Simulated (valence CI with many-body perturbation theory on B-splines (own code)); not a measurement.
Questions on Bh¹⁰¹⁺

Level of theory: configuration interaction combined with many-body perturbation theory (CI+MBPT): four valence electrons over a frozen Dirac-Fock core [He], a basis of 11 s, 11 p, 9 d, 7 f, 5 g, 2 h, 1 i functions for each j, with the one-electron correlation potential Σ1, the two-electron term Σ2, the three-electron term Σ3, Breit, model QED; selected CI, second order for the rest (own B-spline code, finite nucleus).

The last digits are not significant, and no measured levels were compared; by estimate large intervals hold to a few tenths of a per cent, small ones and those within an open d or f shell to about a per cent. Among the levels kept, up to 280 cm⁻¹ of a level comes from second order outside the variational space, and about a tenth of that is noise between levels of different J, which matters for small intervals.

Levels are named by their leading jj configuration (3d3/2^4 stands for four electrons in 3d with j = 3/2), which in mixed levels can hold well under half, so a name can repeat and another be missing.

Rates and lifetimes use the calculated energies. Strong lines usually hold to 10 to 20 %, long lifetimes can be off by a factor of two.

Problem. What is the ground level?

Solution. (2s^2 2p1/2^2) J=0, composition 67 % 2s²2p² ³P + 33 % 2s²2p² ¹S.

Problem. How well does LS coupling describe the low levels?

Solution. Among the lowest 20 levels the leading LS term, summed over configurations, holds 69 % on average. For single configurations the figures are 69 % in LS and 100 % in jj coupling. Terms mix most in the J = 1 level at 691.3 Ry, where the leading one holds 33 %.

Problem. What are the static dipole polarisabilities of the lowest levels?

Solution. (2s^2 2p1/2^2) J=0 6.35e-06 bohr³, of which the core gives 3.01e-08.

Problem. Where does the other parity begin?

Solution. At (2s 2p1/2^2 2p3/2) J=2, 680.0 Ry.

Problem. What is the ionisation energy?

Solution. 46103 eV; NIST lists 46100 ± 500 eV (theoretical).

Problem. Among levels below 2627.1 Ry, which E1 lines absorb most strongly from the ground level?

Solution. to (2s^2 2p1/2 3d3/2) J=1 at 0.04197 nm, f = 0.816; to (2s 2p1/2^2 2p3/2) J=1 at 0.1318 nm, f = 0.552; to (2s 2p1/2^2 3p1/2) J=1 at 0.04535 nm, f = 0.279.

The calculation behind this took 2.7 min on one thread of Arm Neoverse V2. The host was shared with other jobs.
